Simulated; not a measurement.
Ligand exchange: BH2I + H2S → BH2(SH) + HI

Species: BH2I `BI`, singlet; H2S (hydrogen sulfide) `S`, singlet; BH2(SH), singlet; HI (hydrogen iodide), singlet. The partners trade I for SH: B–I and H–SH bonds give way to B–SH and H–I.

Shapes, held fixed at every level: PBE0-D4/def2-TZVP. Programs: an electronic-structure code. The zero-point and thermal change to 298 K, harmonic and unscaled (PBE0-D4/def2-TZVP), is -0.1 kJ/mol.

```
                level                    kind  ΔH(298 K) (kJ/mol)  less CCSD(T)/def2-TZVPP core time (sum over the molecules)
     SPW92/def2-TZVPP                     LDA               -38.0                    -12.3                                3 s
r2SCAN0-D4/def2-TZVPP           global hybrid               -29.4                     -3.7                              9.6 s
   wB97M-V/def2-TZVPP  range-separated hybrid               -30.3                     -4.6                               17 s
     CCSD(T)/def2-SVP   coupled cluster or CI               -36.6                    -10.9                              3.5 s
        CCSD/def2-SVP   coupled cluster or CI               -35.5                     -9.8                                  –
      CCSD/def2-TZVPP   coupled cluster or CI               -25.4                     +0.3                                  –
   CCSD(T)/def2-TZVPP   coupled cluster or CI               -25.7                      0.0                               15 s
```

The highest level, CCSD(T)/def2-TZVPP, gives ΔH(298 K) = -25.7 kJ/mol; the levels span -38.0 to -25.4. The column of differences is taken from that level and isn't an error. No measured value is set beside it here. For atoms past krypton def2 sets carry core potentials with scalar relativity. Correlated rows may include outer-core shells of I, which these sets cover unevenly. Core time is wall time times threads, on shared x86 and Arm servers, and rough.

Run times: 24 timed runs behind this (inputs of 2 to 5 atoms) took 0.15 to 8 s of wall time each (median 0.75 s), on 2 to 4 threads of AMD EPYC 7R13 or Arm Neoverse V1 (where recorded). Of these: CCSD(T)/def2-SVP single point (4 runs), 0.15 to 0.45 s each; r2SCAN0-D4/def2-TZVPP single point (4 runs), 0.55 to 1.2 s each; CCSD(T)/def2-TZVPP single point (4 runs), 0.3 to 2.2 s each; wB97M-V/def2-TZVPP single point (4 runs), 0.7 to 2.2 s each; PBE0-D4/def2-TZVP vibrational analysis (4 runs), 2.9 to 8 s each. Each time covers all that its run computed. Some hosts were shared, and the program was a development build.
